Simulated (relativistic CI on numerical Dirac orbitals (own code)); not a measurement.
Sg⁹⁹⁺: computed level list

These numbers are calculated, not measured: Dirac-Coulomb-Breit CI, separate exchange-only KLI orbitals for each configuration, model QED, unscaled Slater integrals (own radial code, finite nucleus).

Configurations in the expansion (outside the closed core 1s2): 2s2 2p3, 2s 2p4, 2p5, 2s2 2p2 3s, 2s2 2p2 3p, 2s2 2p2 3d, 2p4 3s, 2p4 3p, 2s 2p3 3s, 2p4 3d, 2s 2p3 3p, 2s2 2p2 4s, 2s 2p3 3d, 2s2 2p2 4p, 2s2 2p2 4d, 2s2 2p2 4f. Levels of other configurations are missing.

The lowest level is 2s2 2p3 2P°_3/2, with 50 % of that term; Hund's rules for 2s2 2p3 give 4S° with J = 3/2, of which the calculation keeps J, while another term leads.

| No. | Configuration | Term | J | E (eV) | % | Next component (%) | Lifetime (s) | jj configuration (%) |
| --- | --- | --- | --- | --- | --- | --- | --- | --- |
| 1 | 2s2 2p3 | 2P° | 3/2 | 0.0 | 50 | 28 2D° |  | 2p3/2 (100) |
| 2 | 2s2 2p3 | 4S° | 3/2 | 8203.2 | 56 | 44 2D° | 2.27e-13 | 2p1/2 2p3/2^2 (100) |
| 3 | 2s2 2p3 | 2D° | 5/2 | 8218.3 | 100 |  | 1.16e-12 | 2p1/2 2p3/2^2 (100) |
| 4 | 2s2 2p3 | 2P° | 1/2 | 8321.6 | 100 |  | 4.25e-13 | 2p1/2 2p3/2^2 (100) |
| 5 | 2s 2p4 | 4P | 5/2 | 8827.2 | 68 | 32 2D | 6.62e-15 | 2s 2p3/2^2 (100) |
| 6 | 2s 2p4 | 2S | 1/2 | 9012.8 | 66 | 23 4P | 2.02e-15 | 2s 2p3/2^2 (100) |
| 7 | 2s 2p4 | 2P | 3/2 | 9015.6 | 54 | 34 2D | 1.04e-15 | 2s 2p3/2^2 (100) |
| 8 | 2s2 2p3 | 2P° | 3/2 | 16575.1 | 50 | 28 2D° | 7.97e-14 | 2p3/2^3 (99) |
| 9 | 2s 2p4 | 4P | 3/2 | 17100.1 | 87 | 8 2D | 2.08e-15 | 2s 2p1/2 2p3/2^3 (100) |
| 10 | 2s 2p4 | 2D | 5/2 | 17139.4 | 68 | 32 4P | 2.10e-15 | 2s 2p1/2 2p3/2^3 (100) |
| 11 | 2s 2p4 | 2D | 3/2 | 17275.6 | 58 | 41 2P | 8.82e-16 | 2s 2p1/2 2p3/2^3 (100) |
| 12 | 2s 2p4 | 2P | 1/2 | 17276.9 | 66 | 34 4P | 8.74e-16 | 2s 2p1/2 2p3/2^3 (100) |
| 13 | 2s2 2p2 3s | 4P | 1/2 | 17377.3 | 45 | 33 2S | 6.15e-16 | 2p1/2^2 3s (100) |
| 14 | 2s2 2p2 3p | 2P° | 1/2 | 17565.5 | 48 | 37 4D° | 4.10e-14 | 2p1/2^2 3p1/2 (100) |
| 15 | 2p5 | 2P° | 3/2 | 17966.8 | 99 |  | 7.03e-16 | 2p3/2^3 (99) |
| 16 | 2s2 2p2 3p | 2P° | 3/2 | 20000.5 | 36 | 19 4D° | 1.11e-14 | 2p1/2^2 3p3/2 (100) |
| 17 | 2s2 2p2 3d | 2D | 3/2 | 20132.0 | 44 | 31 4F | 8.46e-16 | 2p1/2^2 3d3/2 (100) |
| 18 | 2s2 2p2 3d | 2D | 5/2 | 20651.9 | 38 | 17 4D | 1.51e-16 | 2p1/2^2 3d5/2 (100) |
| 19 | 2s 2p4 | 4P | 1/2 | 25563.4 | 43 | 34 2S | 1.02e-15 | 2s 2p3/2^4 (100) |
| 20 | 2s2 2p2 3s | 4P | 3/2 | 25625.3 | 88 | 9 2P | 1.05e-15 | 2p1/2 2p3/2 3s (100) |
| 21 | 2s2 2p2 3s | 2D | 5/2 | 25638.0 | 66 | 34 4P | 9.30e-16 | 2p1/2 2p3/2 3s (100) |
| 22 | 2s2 2p2 3s | 2P | 1/2 | 25641.8 | 67 | 33 4P | 4.66e-16 | 2p1/2 2p3/2 3s (100) |
| 23 | 2s2 2p2 3s | 2D | 3/2 | 25652.4 | 64 | 35 2P | 4.86e-16 | 2p1/2 2p3/2 3s (100) |
| 24 | 2s2 2p2 3p | 4P° | 1/2 | 25805.7 | 50 | 28 4D° | 5.41e-14 | 2p1/2 2p3/2 3p1/2 (100) |
| 25 | 2s2 2p2 3p | 4D° | 3/2 | 25809.0 | 52 | 24 2D° | 5.02e-14 | 2p1/2 2p3/2 3p1/2 (100) |
| 26 | 2s2 2p2 3p | 2F° | 5/2 | 25815.5 | 51 | 30 2D° | 4.58e-14 | 2p1/2 2p3/2 3p1/2 (100) |
| 27 | 2s2 2p2 3p | 2P° | 3/2 | 25919.0 | 43 | 24 2D° | 2.45e-14 | 2p1/2 2p3/2 3p1/2 (99) |
| 28 | 2s2 2p2 4s | 4P | 1/2 | 26005.5 | 45 | 33 2S | 8.10e-16 | 2p1/2^2 4s (100) |
| 29 | 2s2 2p2 4p | 2P° | 1/2 | 26081.3 | 48 | 37 4D° | 1.43e-15 | 2p1/2^2 4p1/2 (100) |
| 30 | 2s 2p3 3s | 4P° | 5/2 | 26187.4 | 50 | 23 6S° | 1.21e-15 | 2s 2p3/2 3s (100) |
| 31 | 2s 2p3 3s | 2P° | 3/2 | 26242.8 | 35 | 23 4S° | 5.14e-16 | 2s 2p3/2 3s (99) |
| 32 | 2p5 | 2P° | 1/2 | 26247.0 | 100 |  | 5.21e-16 | 2p1/2 2p3/2^4 (100) |
| 33 | 2s 2p3 3s | 2P° | 1/2 | 26356.1 | 44 | 29 4D° | 4.01e-16 | 2s 2p3/2 3s (100) |
| 34 | 2s 2p3 3s | 2P° | 3/2 | 26379.4 | 41 | 22 4S° | 7.13e-16 | 2s 2p3/2 3s (99) |
| 35 | 2s 2p3 3p | 2D | 5/2 | 26386.9 | 27 | 21 4P | 3.48e-16 | 2s 2p3/2 3p1/2 (100) |
| 36 | 2s 2p3 3p | 4P | 3/2 | 26392.7 | 30 | 19 6P | 8.73e-16 | 2s 2p3/2 3p1/2 (100) |
| 37 | 2s 2p3 3p | 2P | 1/2 | 26541.7 | 37 | 29 4P | 2.94e-16 | 2s 2p3/2 3p1/2 (100) |
| 38 | 2s 2p3 3p | 2D | 3/2 | 26541.7 | 37 | 20 4F | 4.11e-16 | 2s 2p3/2 3p1/2 (100) |
| 39 | 2s2 2p2 4p | 2P° | 3/2 | 27082.2 | 37 | 19 4D° | 5.15e-15 | 2p1/2^2 4p3/2 (100) |
| 40 | 2s2 2p2 4d | 2D | 3/2 | 27131.6 | 44 | 31 4F | 1.11e-15 | 2p1/2^2 4d3/2 (100) |
| 41 | 2s2 2p2 4d | 2D | 5/2 | 27353.6 | 38 | 17 4D | 3.52e-16 | 2p1/2^2 4d5/2 (100) |
| 42 | 2s2 2p2 4f | 2F° | 5/2 | 27374.4 | 43 | 29 4G° | 6.73e-16 | 2p1/2^2 4f5/2 (100) |
| 43 | 2s2 2p2 4f | 2F° | 7/2 | 27473.7 | 38 | 17 2G° | 6.98e-16 | 2p1/2^2 4f7/2 (100) |
| 44 | 2s2 2p2 3p | 4D° | 5/2 | 28232.0 | 50 | 36 4P° | 1.07e-14 | 2p1/2 2p3/2 3p3/2 (100) |
| 45 | 2s2 2p2 3p | 2P° | 1/2 | 28236.4 | 38 | 29 4P° | 1.05e-14 | 2p1/2 2p3/2 3p3/2 (100) |
| 46 | 2s2 2p2 3p | 2D° | 3/2 | 28239.5 | 52 | 32 2P° | 1.02e-14 | 2p1/2 2p3/2 3p3/2 (100) |
| 47 | 2s2 2p2 3p | 2F° | 7/2 | 28240.4 | 66 | 34 4D° | 1.02e-14 | 2p1/2 2p3/2 3p3/2 (100) |
| 48 | 2s2 2p2 3p | 4S° | 3/2 | 28286.5 | 36 | 29 2D° | 1.09e-14 | 2p1/2 2p3/2 3p3/2 (100) |
| 49 | 2s2 2p2 3p | 2D° | 5/2 | 28291.7 | 68 | 14 2F° | 1.03e-14 | 2p1/2 2p3/2 3p3/2 (100) |
| 50 | 2s2 2p2 3p | 2P° | 1/2 | 28336.9 | 88 | 8 4D° | 8.37e-15 | 2p1/2 2p3/2 3p3/2 (100) |
| 51 | 2s2 2p2 3d | 4F | 5/2 | 28387.5 | 48 | 42 2F | 1.21e-15 | 2p1/2 2p3/2 3d3/2 (100) |
| 52 | 2s2 2p2 3d | 4F | 3/2 | 28391.2 | 43 | 26 2P | 3.46e-16 | 2p1/2 2p3/2 3d3/2 (100) |
| 53 | 2s2 2p2 3d | 2G | 7/2 | 28401.6 | 58 | 25 2F | 2.65e-15 | 2p1/2 2p3/2 3d3/2 (100) |
| 54 | 2s2 2p2 3d | 4D | 1/2 | 28406.3 | 75 | 16 2P | 5.11e-16 | 2p1/2 2p3/2 3d3/2 (100) |
| 55 | 2s2 2p2 3d | 2D | 5/2 | 28421.6 | 39 | 29 2F | 9.83e-17 | 2p1/2 2p3/2 3d3/2 (100) |
| 56 | 2s2 2p2 3d | 2D | 3/2 | 28427.2 | 48 | 24 2P | 1.04e-16 | 2p1/2 2p3/2 3d3/2 (100) |
| 57 | 2s2 2p2 3d | 2P | 1/2 | 28445.7 | 40 | 27 4P | 1.02e-16 | 2p1/2 2p3/2 3d3/2 (100) |
| 58 | 2s 2p3 3p | 4D | 7/2 | 28792.6 | 50 | 23 6P | 1.13e-14 | 2s 2p3/2 3p3/2 (97) |
| 59 | 2s 2p3 3p | 2P | 3/2 | 28815.1 | 33 | 28 4P | 1.01e-15 | 2s 2p3/2 3p3/2 (99) |
| 60 | 2s 2p3 3p | 4P | 5/2 | 28844.7 | 39 | 29 2D | 1.00e-15 | 2s 2p3/2 3p3/2 (98) |
| 61 | 2s 2p3 3p | 2P | 1/2 | 28856.8 | 42 | 25 4P | 6.25e-16 | 2s 2p3/2 3p3/2 (100) |
| 62 | 2s2 2p2 3d | 4D | 7/2 | 28891.1 | 46 | 37 4F | 1.02e-14 | 2p1/2 2p3/2 3d5/2 (98) |
| 63 | 2s2 2p2 3d | 2G | 9/2 | 28900.4 | 66 | 34 4F | 3.66e-13 | 2p1/2 2p3/2 3d5/2 (100) |
| 64 | 2s2 2p2 3d | 2P | 3/2 | 28912.2 | 46 | 22 4P | 2.11e-16 | 2p1/2 2p3/2 3d5/2 (97) |
| 65 | 2s2 2p2 3d | 2F | 5/2 | 28914.5 | 42 | 27 2D | 1.92e-16 | 2p1/2 2p3/2 3d5/2 (100) |
| 66 | 2s2 2p2 3d | 2D | 5/2 | 28931.1 | 36 | 36 4P | 1.07e-16 | 2p1/2 2p3/2 3d5/2 (88) |
| 67 | 2s2 2p2 3d | 2F | 7/2 | 28939.7 | 72 | 15 4F | 9.43e-17 | 2p1/2 2p3/2 3d5/2 (100) |
| 68 | 2s 2p3 3d | 4D° | 5/2 | 28951.5 | 29 | 18 4F° | 1.15e-15 | 2s 2p3/2 3d3/2 (100) |
| 69 | 2s2 2p2 3d | 2P | 1/2 | 28959.5 | 48 | 35 2S | 1.51e-16 | 2p1/2 2p3/2 3d5/2 (88) |
| 70 | 2s2 2p2 3d | 2D | 3/2 | 28959.8 | 58 | 23 2P | 1.40e-16 | 2p1/2 2p3/2 3d5/2 (98) |

Energies count from the lowest computed level; ° marks odd parity; lifetimes are radiative, by E1, M1, E2, M2 decay to levels of this space only. Filled j subshells are mostly left out of the jj labels.

The mean weight of the leading LS term, summed over parents, in these 70 levels is 53 %, and that of the leading jj configuration (from the same eigenvectors) 99 %, so jj coupling describes them better and the LS labels are nominal.

At this charge energies of transitions that change n are usually good to better than 1 %, and those within a shell (Δn = 0) to a few per cent.

LS names give the leading component of a level, which can be under half, so a name can repeat, a term be missing and a line seem to break the LS rules.

Cost: the calculation behind this took 0.78 s (wall time) on one thread (processor not recorded).
